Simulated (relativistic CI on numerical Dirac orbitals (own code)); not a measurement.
**What each ingredient does to the levels of Cm⁴¹⁺**

Base calculation: Dirac-Coulomb-Breit CI, orbitals from a KLI potential per configuration, QED by a radiative potential, unscaled Slater integrals.

Configuration list (outside the closed core [Ar] 3d10): 4s²4p⁶4d¹⁰4f⁹, 4s²4p⁶4d⁹4f¹⁰, 4s²4p⁶4d¹⁰4f⁸5s, 4s²4p⁶4d⁸4f¹¹, 4s²4p⁶4d¹⁰4f⁷5s², 4s²4p⁶4d¹⁰4f⁸5p, 4s²4p⁵4d¹⁰4f¹⁰, 4s²4p⁶4d¹⁰4f⁸5d, 4s4p⁶4d¹⁰4f¹⁰, 4p⁶4d¹⁰4f¹¹, 4s4p⁵4d¹⁰4f¹¹. Levels of other configurations are missing.

Variants: (1) only the first 3 configurations. Shifts of the energy above 4s²4p⁶4d¹⁰4f⁹ ⁶H°15/2, in cm⁻¹, for the lowest level and the first level of each name with at least 55 % of one term (blank where a level changes its place among those of its configuration and J or its character, or is not in the variant):

```tsv
Level	Base	Δ(1)
4s²4p⁶4d¹⁰4f⁹ ⁶H°15/2	0.0	0.0
4s²4p⁶4d¹⁰4f⁹ ⁶H°13/2	108699.1	-517.1
4s²4p⁶4d¹⁰4f⁹ ⁴M°21/2	160669.9	-4491.1
4s²4p⁶4d¹⁰4f⁹ ⁴M°19/2	281774.0	-4047.7
4s²4p⁶4d¹⁰4f⁹ ⁴P°1/2	287820.0	+3281.9
```

At this charge energies of transitions that change n are usually good to better than 1 %, and those within a shell (Δn = 0) to a few per cent.

Ionisation energy from the two ground configurations alone: base 1942.66 eV. The NIST ASD value (theoretical) is 1890 eV. The gap of more than 2 % comes from missing correlation, or from a tabulated value that is itself an estimate.

LS names give the leading component of a level, which can be under half, so a name can repeat, a term be missing and a line seem to break the LS rules.

Of two timed runs behind this, the shorter took 1.2 s of wall time and the longer 12 s, on one thread (processor not recorded).
